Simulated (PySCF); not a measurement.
Correlation energy of Ac⁸²⁺ (actinium, charge +82)

Starting occupation: [He] 2s2 2p3, 2p1/2 with m_j = -1/2, +1/2, 2p3/2 with m_j = +3/2. Computed with PySCF 2.14 in an uncontracted even-tempered set (16 s from 78 bohr⁻², ratio 2.4; 13 p from 100 bohr⁻², ratio 2.4; 5 d from 330 bohr⁻², ratio 2.6; 4 f from 500 bohr⁻², ratio 2.6), with X2C-1e with screened-nucleus spin-orbit coupling, Gaussian nucleus. Frozen: nothing; 7 electrons correlated; the 22 highest virtual spinors left out.

MP2 pair energies summed by pair of shells (mhartree):

| pair | energy | share (%) |
| --- | --- | --- |
| 1s1/2-1s1/2 | -73.48 | 21.5 |
| 2p1/2-2s1/2 | -56.09 | 16.4 |
| 2s1/2-2s1/2 | -46.64 | 13.6 |
| 2p1/2-2p1/2 | -37.54 | 11.0 |
| 2p3/2-2s1/2 | -34.53 | 10.1 |
| 2p1/2-2p3/2 | -30.60 | 8.9 |
| 1s1/2-2p1/2 | -27.65 | 8.1 |
| 1s1/2-2s1/2 | -27.34 | 8.0 |
| 1s1/2-2p3/2 | -8.66 | 2.5 |

Total MP2 correlation energy: -342.52 mhartree.

At this charge the one-electron X2C treatment keeps the bare 1/r₁₂, with no two-electron picture change or Breit term. That inflates the 1s pair energies well beyond their four-component values.

Time and hardware: the PySCF run behind this took 0.27 s of wall time on one thread of AMD EPYC 7B13. The host was shared with other jobs, which can slow a run. Work shared with other runs, such as the integrals, isn't counted.
